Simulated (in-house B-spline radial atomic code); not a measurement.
Binding energies in the radon ion Rn⁺

NIST's tabulated ground configuration is [Xe] 4f14 5d10 6s2 6p5; each binding energy is the energy of the ion with one electron taken from that subshell, relaxed, less that of the parent. All numbers are computed (Dirac-Kohn-Sham PBE0, spherical fractional occupations; Fermi nucleus of rms radius 5.6915 fm) with a radial B-spline atomic code at the basis-set limit, not measured. Energies include first-order Breit, QED and recoil terms.

Caution: exact exchange at fractional occupations of open shells leaves self-interaction of up to several eV.

```json
{"subshell": "1s", "X-ray name": "K", "binding energy (eV)": "98632", "-ε (eV)": "98545.7", "relaxation (eV)": "-604.0"}
{"subshell": "2s", "X-ray name": "L1", "binding energy (eV)": "18011.8", "-ε (eV)": "17980.0", "relaxation (eV)": "-107.9"}
{"subshell": "2p1/2", "X-ray name": "L2", "binding energy (eV)": "17367.4", "-ε (eV)": "17299.0", "relaxation (eV)": "-142.2"}
{"subshell": "2p3/2", "X-ray name": "L3", "binding energy (eV)": "14628.9", "-ε (eV)": "14547.5", "relaxation (eV)": "-125.4"}
{"subshell": "3s", "X-ray name": "M1", "binding energy (eV)": "4450.4", "-ε (eV)": "4435.6", "relaxation (eV)": "-30.7"}
{"subshell": "3p1/2", "X-ray name": "M2", "binding energy (eV)": "4143.8", "-ε (eV)": "4125.4", "relaxation (eV)": "-33.5"}
{"subshell": "3p3/2", "X-ray name": "M3", "binding energy (eV)": "3526", "-ε (eV)": "3501.3", "relaxation (eV)": "-33.2"}
{"subshell": "3d3/2", "X-ray name": "M4", "binding energy (eV)": "3031.2", "-ε (eV)": "2996.5", "relaxation (eV)": "-40.3"}
{"subshell": "3d5/2", "X-ray name": "M5", "binding energy (eV)": "2902.8", "-ε (eV)": "2866.1", "relaxation (eV)": "-40.4"}
{"subshell": "4s", "X-ray name": "N1", "binding energy (eV)": "1085.8", "-ε (eV)": "1075.2", "relaxation (eV)": "-14.3"}
{"subshell": "4p1/2", "X-ray name": "N2", "binding energy (eV)": "949", "-ε (eV)": "938.0", "relaxation (eV)": "-14.3"}
{"subshell": "4p3/2", "X-ray name": "N3", "binding energy (eV)": "794", "-ε (eV)": "780.6", "relaxation (eV)": "-15.0"}
{"subshell": "4d3/2", "X-ray name": "N4", "binding energy (eV)": "572", "-ε (eV)": "557.7", "relaxation (eV)": "-15.0"}
{"subshell": "4d5/2", "X-ray name": "N5", "binding energy (eV)": "543.3", "-ε (eV)": "528.3", "relaxation (eV)": "-15.3"}
{"subshell": "4f5/2", "X-ray name": "N6", "binding energy (eV)": "252.9", "-ε (eV)": "237.1", "relaxation (eV)": "-15.4"}
{"subshell": "4f7/2", "X-ray name": "N7", "binding energy (eV)": "246.1", "-ε (eV)": "230.0", "relaxation (eV)": "-15.6"}
{"subshell": "5s", "X-ray name": "O1", "binding energy (eV)": "224.7", "-ε (eV)": "217.5", "relaxation (eV)": "-8.0"}
{"subshell": "5p1/2", "X-ray name": "O2", "binding energy (eV)": "174.3", "-ε (eV)": "167.1", "relaxation (eV)": "-7.7"}
{"subshell": "5p3/2", "X-ray name": "O3", "binding energy (eV)": "142", "-ε (eV)": "134.2", "relaxation (eV)": "-8.0"}
{"subshell": "5d3/2", "X-ray name": "O4", "binding energy (eV)": "68.24", "-ε (eV)": "61.13", "relaxation (eV)": "-7.10"}
{"subshell": "5d5/2", "X-ray name": "O5", "binding energy (eV)": "63.91", "-ε (eV)": "56.63", "relaxation (eV)": "-7.19"}
{"subshell": "6s", "X-ray name": "P1", "binding energy (eV)": "37.2", "-ε (eV)": "32.69", "relaxation (eV)": "-4.60"}
{"subshell": "6p", "X-ray name": "-", "binding energy (eV)": "21.38", "-ε (eV)": "17.12", "relaxation (eV)": "-4.28"}
```

Relaxation = -ε minus the binding energy without Breit, QED and recoil terms. With a density functional, K lines can miss by some tenths of a per cent, more in light atoms. For a density functional the relaxation so defined is negative, because -ε of a Kohn-Sham level is smaller than the binding energy.

Emission lines follow as differences of binding energies, with λ = 12398.42 eV·Å / E:

```csv
line,holes,energy (eV),wavelength (Å)
K-L3,1s → 2p3/2,84003.1,0.14759
K-L2,1s → 2p1/2,81264.6,0.15257
K-M3,1s → 3p3/2,95106.0,0.13036
L3-M5,2p3/2 → 3d5/2,11726.1,1.0573
L2-M4,2p1/2 → 3d3/2,14336.2,0.86483
L1-M3,2s → 3p3/2,14485.8,0.8559
L3-M1,2p3/2 → 3s,10178.5,1.2181
L2-N4,2p1/2 → 4d3/2,16795.4,0.7382
M5-N7,3d5/2 → 4f7/2,2656.7,4.6668
M4-N6,3d3/2 → 4f5/2,2778.3,4.4626
```

(1) What screening constant σ does Moseley's law, E = (3/4)·13.6057 eV·(Z - σ)², need for K-L3?

Moseley's non-relativistic formula needs a falling, then negative, screening constant for heavy elements, because relativity binds the 1s electron more strongly than the formula allows.

(2) What does it cost to remove both a 2p1/2 and a 5s electron?

(3) What does it cost to remove both a 4p1/2 and a 4d5/2 electron?

(4) What does it cost to remove both a 4f5/2 and a 5p3/2 electron?

Answers

(1) σ = -4.73.

(2) 17617 eV, which is 24.53 eV more than the two single binding energies together.

(3) 1528 eV, which is 35.72 eV more than the two single binding energies together.

(4) 415.85 eV, which is 21 eV more than the two single binding energies together.

Timing: 37 timed runs behind this took 2 to 2.7 s of wall time each (median 2.2 s), on one thread (processor not recorded).
